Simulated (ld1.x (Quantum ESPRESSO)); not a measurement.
Po, RRKJ: configuration errors across variants

* Element: polonium
* Generator: ld1.x (Quantum ESPRESSO) 7.5
* Type: norm-conserving RRKJ (Kleinman–Bylander form)
* Functional: PBE
* Relativity: fully relativistic
* Frozen core: [Xe] 4f14 5d10
* Valence charge: 6
* Reference configuration: 6s2 6p1 (charge +3)
* Partial waves: 6p (bound): rc 1.75 bohr; 6s (bound): rc 1.35 bohr
* Local potential: the s channel
* Core correction: a·sin(br)/r model core inside 1.35 bohr
* rho0: 0.02

Open shells are filled in proportion to 2j + 1 (rel_dist='average').

All-electron excitation energies from the reference (eV): (1) 6s2 6p4 -52.331; (2) 6s2 6p3 -42.945; (3) 6s2 6p2 -25.748; (4) 6s2 6p0 34.883; (5) 6s0 6p6 -29.689; (6) 6s1 6p5 -41.161; (7) 6s2 6p3.5 -48.559.

A true bound ghost makes a file unfit for plane-wave use even where its test errors are small: the radial tests pick states by their node count and pass the ghost by.

Errors AE − PS in meV (a dash: test not solved or not reliable):

```tsv
change	(1)	(2)	(3)	(4)	(5)	(6)	(7)	bound ghosts
base	-116	-75	-26	-43	-142	-95	-98	p3/2, p1/2
core correction none	+196	+119	+42	+100	+526	+275	+159	p3/2, p1/2
core correction a·sin(br)/r model core inside 0.56 bohr	-120	-77	-27	-44	-177	-107	-101	p3/2, p1/2
core correction a·sin(br)/r model core inside 0.66 bohr	-119	-77	-27	-44	-172	-106	-101	p3/2, p1/2
core correction a·sin(br)/r model core inside 0.78 bohr	-119	-77	-26	-44	-168	-104	-100	p3/2, p1/2
core correction a·sin(br)/r model core inside 1.06 bohr	-118	-76	-26	-43	-160	-102	-100	p3/2, p1/2
core correction a·sin(br)/r model core inside 1.22 bohr	-117	-76	-26	-43	-152	-99	-99	p3/2, p1/2
core correction a·sin(br)/r model core inside 1.30 bohr	-117	-75	-26	-43	-147	-97	-98	p3/2, p1/2
core correction a·sin(br)/r model core inside 1.48 bohr	-115	-74	-26	-42	-129	-90	-97	p3/2, p1/2
core correction a·sin(br)/r model core inside 1.64 bohr	-111	-72	-25	-40	-96	-78	-94	p3/2, p1/2
```

(1) Give the same row for: core correction a·sin(br)/r model core inside 0.94 bohr.

Answers

(1) -118, -77, -26, -44, -164, -103, -100; bound ghosts: p3/2, p1/2.

Cost: 11 timed runs behind this took 1.9 to 2 s of wall time each (median 1.9 s), on one thread (processor not recorded).
